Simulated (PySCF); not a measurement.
Ra(SH)2 at several levels of theory

Computed with PySCF 2.14.0 (density fitting, no spin-orbit coupling) at the geometry relaxed with PBE0:

```xyz
5
Ra(SH)2 (singlet)
Ra    0.0000    0.0000   -0.5333
S     2.4675   -0.2180    1.0644
H     3.3105   -0.1448    0.0073
S    -2.4675    0.2180    1.0644
H    -3.3105    0.1448    0.0073
```

```
level                                           basis    state  HOMO (eV)  gap (eV)  charge on Ra1 (e)  dipole about the centre of mass (D)  largest force component (eV/Å)
 PBE0    Ra CRENBL with ECP78, S def2-SVP, H def2-SVP  singlet      -5.88      3.79               0.96                                 9.89                            0.01
TPSSh                                        the same  singlet      -5.29      3.03               0.97                                 9.81                            0.11
 PBE0  Ra CRENBL with ECP78, S def2-TZVP, H def2-TZVP  singlet      -6.03      3.96               1.25                                 9.91                            0.17
```

Charges are Mulliken's, which hang on the basis. The relaxation used the grid (50, 194), these runs (75, 302) or, all-electron (x2c bases, spin-free X2C Hamiltonian), (99, 590).

Q: What does M06-L with Ra CRENBL with ECP78, S def2-SVP, H def2-SVP give here?

A: state singlet, HOMO (eV) -4.76, gap (eV) 2.91, charge on Ra1 (e) 1.10, dipole about the centre of mass (D) 10.21, largest force component (eV/Å) 0.18. Time: 3.8 s on 2 threads of Arm Neoverse V1 (shared host), from an already converged density.

In the first row's basis the gap widens with exact exchange: 2.9 eV for M06-L (none); 3.0 to 3.8 eV for TPSSh, PBE0 (a fixed share).
